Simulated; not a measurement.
Reaction (redistribution): `N[Si@@H]1S[C@@H]1F` + `N[Si](O)(F)F` → `F[C@H]1S[Si@@H]1F` + `N[Si](N)(O)F`

Gas-phase electronic energies from the program, PBE0-D4/def2-TZVP geometries. CCSD(T)/CBS is the MP2 limit (def2-TZVPP, def2-QZVPP) plus CCSD(T) − MP2 in def2-TZVPP, frozen cores. Functionals use def2-TZVPP. One conformer a species, not always the lowest.

`N[Si@@H]1S[C@@H]1F`:

Z-matrix (Å, degrees):
```
Si
S 1 2.099
C 1 1.844 2 55.6
N 1 1.692 2 124.0 3 -103.2
H 1 1.476 2 118.3 3 112.8
F 3 1.375 1 117.8 2 -107.1
H 3 1.086 1 126.7 2 103.3
H 4 1.006 1 121.1 2 -120.0
H 4 1.007 1 121.4 2 33.9
```

`N[Si](O)(F)F`:

```xyz
8

N     0.564    1.024    0.261
Si    0.062   -0.524   -0.181
O    -1.549   -0.643   -0.285
F     0.577   -1.030   -1.587
F     0.685   -1.511    0.890
H     0.261    1.836   -0.250
H     1.460    1.166    0.695
H    -2.060   -0.318    0.457
```

`F[C@H]1S[Si@@H]1F`:

```xyz
7

F     1.321    0.248   -1.489
C     0.096    0.055   -0.925
S    -0.166   -1.661   -0.234
Si   -0.117    0.063    0.902
F    -1.449    0.620    1.561
H    -0.687    0.329   -1.628
H     1.002    0.346    1.813
```

`N[Si](N)(O)F`:

Cartesian coordinates in Å:
```
N 1.154 0.378 0.979
Si -0.218 0.230 0.012
N -0.485 -1.410 -0.318
O 0.061 1.267 -1.224
F -1.612 0.691 0.658
H 1.339 -0.251 1.739
H 1.671 1.237 1.039
H -1.415 -1.772 -0.444
H 0.214 -1.981 -0.761
H -0.708 1.612 -1.680
```

| level | ΔE (kcal/mol) | difference from CCSD(T)/CBS |
| --- | --- | --- |
| PBE0-D4 | 3.6 | -0.4 |
| ωB97X-V | 3.4 | -0.6 |
| B2PLYP | 3.6 | -0.4 |
| PBE | 3.1 | -0.9 |
| PBE0 | 3.6 | -0.4 |
| SCS-MP2/def2-TZVPP | 4.0 | 0.0 |
| CCSD/def2-TZVPP | 4.1 | 0.1 |
| CCSD(T)/def2-TZVPP | 4.0 | 0.0 |
| HF/CBS(def2) | 4.7 | 0.7 |
| CCSD/CBS(def2) | 4.0 | 0.0 |
| CCSD(T)/CBS | 4.0 | 0 |

Largest T1 diagnostic among the species: 0.013.

CCSD(T)/CBS has its own doubt, a few kJ/mol and more with outer-core shells, so smaller differences from it don't rank the levels.

Wall times of runs on species here (7 to 10 atoms): PBE0-D4/def2-TZVPP single point (4 runs), 1.8 to 4 s each; wB97X-V/def2-TZVPP single point (4 runs), 4.1 to 11 s each; MP2/def2-QZVPP single point (4 runs), 12 to 23 s each; PBE0-D4/def2-TZVP relaxation (4 runs), 25 to 45 s each; CCSD(T)/def2-TZVPP single point (4 runs), 54 s to 2.1 min each; PBE0-D4/def2-TZVP vibrational analysis (3 runs), 1.7 to 2.5 min each. They ran on 2 to 4 threads of Arm Neoverse V1 or Intel Xeon Platinum 8488C (where recorded). Some hosts were shared, so the times are rough. The program was a development build.
